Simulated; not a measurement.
Correlation energies from several functionals, in hartree. Species: P4+ [Ne] 3s1; Lr2+ [Rn] 5f14 7s1; B3+ [He]. All-electron calculation, non-relativistic Kohn-Sham, PBE, spin-polarised, spherical densities, point nucleus. Program: a radial shooting solver on a logarithmic mesh with Libxc functionals. Every spin shell is full or empty, so the densities are truly spherical. Functionals are evaluated on that one density, not self-consistently.

| functional | P4+ | Lr2+ | B3+ |
|---|---|---|---|
| PW92 | -0.93642 | -11.006 | -0.16252 |
| VWN5 | -0.94122 | -11.049 | -0.16340 |
| PZ | -0.93355 | -11.020 | -0.16183 |
| Chachiyo | -0.92096 | -10.897 | -0.15938 |
| PBEsol | -0.48277 | -7.3770 | -0.059417 |
| LYP | -0.46530 | -5.6501 | -0.049926 |
| P86 | -0.46394 | -7.4165 | -0.052683 |
| AM05 | -0.84554 | -10.431 | -0.14164 |
| OP (B88) | -0.45209 | -5.5729 | -0.069175 |
| TPSS | -0.40857 | -6.6258 | -0.047363 |
| revTPSS | -0.41771 | -6.6707 | -0.049735 |
| SCAN | -0.40549 | -6.6987 | -0.042301 |
| r2SCAN | -0.40933 | -6.7019 | -0.042301 |
| B95 | -0.49680 | -8.3099 | -0.060212 |
| Tao-Mo | -0.36944 | -6.5138 | -0.032182 |

Time and hardware: 3 timed runs behind this took 0.08 to 0.41 s of wall time each, on one thread (processor not recorded).
